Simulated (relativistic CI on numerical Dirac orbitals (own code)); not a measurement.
What each ingredient does to the levels of Fm95+

Base calculation: Dirac-Coulomb-Breit CI, KLI orbitals optimised for each configuration, QED by a radiative potential, unscaled Slater integrals.

Configuration list (outside the closed core 1s2): 2s²2p, 2s2p², 2p³, 2s²3s, 2s²3p, 2s²3d, 2p²3s, 2p²3p, 2p²3d, 2s2p3s, 2s2p3p, 2s2p3d, 2s²4s, 2s²4p, 2s²4d, 2s²4f. Levels of other configurations are missing.

Variants: (1) one mean potential for all configurations. Shifts of the energy above 2s²2p ²P°1/2, in eV, for the lowest level and the first level of each name with at least 55 % of one term (blank where a level changes its place among those of its configuration and J or its character, or is not in the variant):

| Level | Base | Δ(1) |
| --- | --- | --- |
| 2s²2p ²P°1/2 | 0.0 | 0.0 |
| 2s²2p ²P°3/2 | 6217.9 | +0.2 |
| 2s2p² ⁴P3/2 | 6552.9 | +0.5 |
| 2s2p² ²D5/2 | 6594.5 | +0.5 |
| 2s2p² ²D3/2 | 6717.4 | +0.5 |
| 2s2p² ²P1/2 | 6719.8 | +0.5 |
| 2s2p² ⁴P5/2 | 12792.7 | +0.5 |
| 2s2p² ²S1/2 | 12964.2 | +0.5 |
| 2s2p² ²P3/2 | 12965.4 | +0.5 |
| 2p³ ⁴S°3/2 | 13335.8 | +1.1 |
| 2p³ ²D°5/2 | 13353.6 | +1.0 |
| 2p³ ²P°1/2 | 13449.9 | +1.1 |
| 2s²3s ²S1/2 | 22442.0 | -1.4 |
| 2s²3p ²P°1/2 | 22589.2 | -1.0 |
| 2s2p3s ⁴P°1/2 | 22759.2 | -1.8 |
| 2s2p3s ⁴P°3/2 | 22792.9 | -1.7 |
| 2s2p3s ²P°1/2 | 22852.8 | -1.6 |
| 2s2p3p ⁴D1/2 | 22881.0 | -1.5 |
| 2s²3p ²P°3/2 | 24427.4 | -0.9 |
| 2s²3d ²D3/2 | 24503.8 | -1.5 |
| 2s2p3d ⁴F°3/2 | 24806.1 | -2.4 |
| 2s²3d ²D5/2 | 24930.2 | -1.4 |

At this charge energies of transitions that change n are usually good to better than 1 %, and those within a shell (Δn = 0) to a few per cent.

Ionisation energy from the two ground configurations alone: base 39102 eV. The NIST ASD value (theoretical) is 39100 eV.

LS names give the leading component of a level, which can be under half, so a name can repeat, a term be missing and a line seem to break the LS rules.

Of two timed runs behind this, the shorter took 1.1 s of wall time and the longer 1.2 s, on one thread (processor not recorded).
